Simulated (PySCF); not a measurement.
## Telling isomers of C$_{7}$H$_{13}$N$_{2}$P apart by NMR

Gas phase, non-relativistic, rapidly exchanging positions averaged, a single conformation. GIAO PBE0/pcSseg-1 shieldings; geometry: GFN2-xTB; PySCF 2.14.

Shifts are taken against calculated references (same method and geometry level): ¹H (31.72 ppm), ¹³C (186.93 ppm) against TMS. Splittings of carbon signals by F and P are missing where no couplings were computed. Where no couplings were computed, multiplicities follow the n + 1 count of equivalent neighbours, and m marks all less simple cases (inequivalent or close neighbours, rings, F or P nearby). Shifts are as computed. Against solution values, carbons near 30 ppm lie about +3 ppm off and those near 130 ppm about +5 ppm. Of 1211 compounds with measured shifts, 218 miss one by over three times the rms of a fit or turn the order of signals round; such compounds aren't used in these exercises.

(1) Tabulate the signals of `CCn1cpc(N(C)C)c1`, `CC(C)(C)Cn1cpcn1`, `Cc1nn(C(C)(C)C)cp1` and their relative energies.

(2) What is the quickest way to tell CCn1cpc(N(C)C)c1 from CC(C)(C)Cn1cpcn1?

(3) What is the quickest way to tell CCn1cpc(N(C)C)c1 from Cc1nn(C(C)(C)C)cp1?

(4) What is the quickest way to tell CC(C)(C)Cn1cpcn1 from Cc1nn(C(C)(C)C)cp1?

Results:

(1) 
```json
{"SMILES": "CCn1cpc(N(C)C)c1", "carbon types": "1×C 2×CH 1×CH2 3×CH3", "δC": "172.3, 151.5, 112.1, 51.3, 44.1, 21.4", "δH": "7.56 (m, 1H), 6.55 (m, 1H), 3.95 (q, 2H), 2.84 (s, 6H), 1.44 (t, 3H)", "E rel. (kcal/mol)": "9.1"}
{"SMILES": "CC(C)(C)Cn1cpcn1", "carbon types": "1×C 2×CH 1×CH2 3×CH3", "δC": "167.4, 165.2, 68.6, 36.1, 29.4", "δH": "8.79 (m, 1H), 8.55 (m, 1H), 4.18 (s, 2H), 0.98 (s, 9H)", "E rel. (kcal/mol)": "3.3"}
{"SMILES": "Cc1nn(C(C)(C)C)cp1", "carbon types": "2×C 1×CH 4×CH3", "δC": "178.3, 162.5, 58.9, 32.9, 20.9", "δH": "8.84 (m, 1H), 2.82 (m, 3H), 1.61 (s, 9H)", "E rel. (kcal/mol)": "0.0"}
```

Energies are electronic energies at PBE0/pcSseg-1 on these geometries, without zero-point or thermal terms, each for the one conformer computed, which needn't be the lowest.

(2) Count the carbon signals: 6 against 5. The first has an aromatic carbon bearing nitrogen (C) at 172.3 ppm, the second a quaternary sp3 carbon (C) at 36.1 ppm. Their most deshielded carbons lie at 172.3 and 167.4 ppm. In the proton spectra the most deshielded non-exchanging signals are 7.56 (m, 1H) and 8.79 (m, 1H).

(3) Count the carbon signals: 6 against 5. The first has an sp3 CH2 bonded to N at 51.3 ppm, the second a fully substituted sp3 carbon bonded to N (C) at 58.9 ppm. Their most deshielded carbons lie at 172.3 and 178.3 ppm. In the proton spectra the most deshielded non-exchanging signals are 7.56 (m, 1H) and 8.84 (m, 1H).

(4) Both give the same number of carbon signals, but DEPT or the intensities differ. The first has an sp3 CH2 bonded to N at 68.6 ppm, the second a substituted aromatic carbon next to a ring nitrogen (C) at 178.3 ppm. Their most deshielded carbons lie at 167.4 and 178.3 ppm.

Time and hardware: 3 timed runs behind this (PBE0/pcSseg-1 NMR shielding; inputs of 23 atoms) needed 46 to 61 s of wall time each, on one thread of Arm Neoverse V1 or Arm Neoverse V2. The hosts were shared, so the times are rough.
